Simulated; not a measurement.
Program: an electronic-structure code.

Input file:

```yaml
crystal:
  periodic: [false, false, false]
  atoms:
    - { symbol: B, position_ang: [-1.231796, 1.51884, -0.431744] }
    - { symbol: Si, position_ang: [-0.276266, 0.1603, 0.622852] }
    - { symbol: C, position_ang: [1.544512, 0.63151, 0.772348] }
    - { symbol: C, position_ang: [-0.407346, -1.588054, -0.1011] }
    - { symbol: S, position_ang: [0.312356, -1.826125, -1.776107] }
    - { symbol: H, position_ang: [-1.339121, 2.6183, -0.033291] }
    - { symbol: H, position_ang: [-1.714245, 1.29236, -1.478617] }
    - { symbol: H, position_ang: [-0.838731, 0.125405, 1.960492] }
    - { symbol: H, position_ang: [1.664365, 1.644983, 1.176155] }
    - { symbol: H, position_ang: [2.045826, 0.59583, -0.203423] }
    - { symbol: H, position_ang: [2.072651, -0.059879, 1.44157] }
    - { symbol: H, position_ang: [-1.45878, -1.921799, -0.093567] }
    - { symbol: H, position_ang: [0.134632, -2.28573, 0.556113] }
    - { symbol: H, position_ang: [-1.081796, 1.61884, -0.431744] }
basis:
  gaussian: { orbitals: STO-3G }
hamiltonian:
  xc: b3lyp
md:
  timestep: 2.0
  n_steps: 25
  ensemble: nve
  temperature: 500.0
  initial_velocities: maxwell_boltzmann
  seed: 823581
scf:
  lower_state_search: "off"
```

Run as:

```bash
$ dft run input.yaml --threads 1 --pin off --max-ram 2048MiB --backend cpu --events-out ev --progress --plain --runs-dir out
```

Task: What happens when this is run, and what is wrong with the input?

Result: The last atom was typed 0.18 Å from the first. The program accepted the input, but its numbers aren't properties of this system. The run was cut off at its time limit.

```
md step     0: t =     0.00 fs  T =   500.0 K  F+E_penalty+E_count = -21163.06776710 eV  E_kin = 0.775560 eV  conserved = -21162.29220711 eV  (50 SCF iters)
md step     1: t =     2.00 fs  T = 9470406.5 K  F+E_penalty+E_count = -21341.32271430 eV  E_kin = 14689.736837 eV  conserved = -6651.58587729 eV  (173 SCF iters)
md step     2: t =     4.00 fs  T = 9469328.5 K  F+E_penalty+E_count = -21341.15793007 eV  E_kin = 14688.064729 eV  conserved = -6653.09320117 eV  (109 SCF iters)
md step     3: t =     6.00 fs  T = 9470528.9 K  F+E_penalty+E_count = -21343.04648327 eV  E_kin = 14689.926648 eV  conserved = -6653.11983504 eV  (74 SCF iters)
md step     4: t =     8.00 fs  T = 9471819.7 K  F+E_penalty+E_count = -21345.48035183 eV  E_kin = 14691.928872 eV  conserved = -6653.55147982 eV  (61 SCF iters)
md step     5: t =    10.00 fs  T = 9471775.1 K  F+E_penalty+E_count = -21344.93294975 eV  E_kin = 14691.859701 eV  conserved = -6653.07324830 eV  (52 SCF iters)
md step     6: t =    12.00 fs  T = 9470985.1 K  F+E_penalty+E_count = -21343.14512889 eV  E_kin = 14690.634343 eV  conserved = -6652.51078578 eV  (102 SCF iters)
md step     7: t =    14.00 fs  T = 9470592.3 K  F+E_penalty+E_count = -21343.01084472 eV  E_kin = 14690.024956 eV  conserved = -6652.98588860 eV  (77 SCF iters)
md step     8: t =    16.00 fs  T = 9470740.1 K  F+E_penalty+E_count = -21343.16832597 eV  E_kin = 14690.254327 eV  conserved = -6652.91399863 eV  (131 SCF iters)
md step     9: t =    18.00 fs  T = 9471204.1 K  F+E_penalty+E_count = -21344.07677368 eV  E_kin = 14690.974003 eV  conserved = -6653.10277072 eV  (89 SCF iters)
md step    10: t =    20.00 fs  T = 9470480.6 K  F+E_penalty+E_count = -21343.07323304 eV  E_kin = 14689.851712 eV  conserved = -6653.22152106 eV  (35 SCF iters)
md step    11: t =    22.00 fs  T = 9469787.6 K  F+E_penalty+E_count = -21341.86912940 eV  E_kin = 14688.776778 eV  conserved = -6653.09235111 eV  (35 SCF iters)
md step    12: t =    24.00 fs  T = 9469757.4 K  F+E_penalty+E_count = -21341.72162600 eV  E_kin = 14688.729915 eV  conserved = -6652.99171138 eV  (66 SCF iters)
md step    13: t =    26.00 fs  T = 9469172.1 K  F+E_penalty+E_count = -21340.73284127 eV  E_kin = 14687.822119 eV  conserved = -6652.91072199 eV  (84 SCF iters)
md step    14: t =    28.00 fs  T = 9469037.9 K  F+E_penalty+E_count = -21340.51135121 eV  E_kin = 14687.613909 eV  conserved = -6652.89744241 eV  (87 SCF iters)
md step    15: t =    30.00 fs  T = 9469452.4 K  F+E_penalty+E_count = -21341.17283397 eV  E_kin = 14688.256953 eV  conserved = -6652.91588072 eV  (28 SCF iters)
md step    16: t =    32.00 fs  T = 9470200.3 K  F+E_penalty+E_count = -21342.42825084 eV  E_kin = 14689.416976 eV  conserved = -6653.01127523 eV  (28 SCF iters)
Error: SIGTERM received: run cancelled behind 297 evaluations of the mean field
```

Cost: the B3LYP/STO-3G dynamics run behind this (14 atoms in its input) was stopped at its time limit after 90 s of wall time on one thread of Arm Neoverse V1, with a peak memory of 0.12 GiB. The host was shared, and the program was a development build.
